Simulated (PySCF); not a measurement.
**How exact exchange moves a shielding**

Molecule: SMILES [GeH3][c]1ccno1, C₃H₅GeNO.

Bonds (- single, = double, # triple, : aromatic): Ge1-C2 1.944 Å, C2:C3 1.368 Å, C3:C4 1.420 Å, C4:N5 1.307 Å, N5:O6 1.360 Å, O6:C2 1.343 Å. Ge1 carries H7, H8, H9; C3 carries H10; C4 carries H11.

GIAO shieldings (ppm, equivalent atoms averaged) in PySCF on the PBE0-D3(BJ)/def2-SVP geometry, basis pcSseg-1, gas phase, non-relativistic:

```csv
functional,exact exchange (%),σ(Ge1)
BLYP,0,1517.5
BP86,0,1530.4
PBE,0,1537.0
B3LYP,20,1558.5
PBE0,25,1586.5
BHandHLYP,50,1619.9
HF,100,1717.4
```

(1) Fit each shielding as a line in the percentage of exact exchange.

(2) What does the line predict for mPW1PW91 (25 %), and what does the run give?

Results:

(1) σ(Ge1) = 1528.5 + 1.89 x (rms 7.4 ppm). The functionals also differ in their semilocal parts, which the line can't hold; Hartree–Fock has no correlation at all.

(2) σ(Ge1): 1575.8 predicted, 1578.0 computed ppm.

Timing: 8 timed runs behind this (inputs of 11 atoms) took 8.1 to 21 s of wall time each (median 14 s), on one thread of Arm Neoverse V1 or Arm Neoverse V2. For example: HF/pcSseg-1 NMR shielding, 8.1 s; PBE/pcSseg-1 NMR shielding, 21 s. Each time covers all that its run computed. The hosts were shared with other jobs.
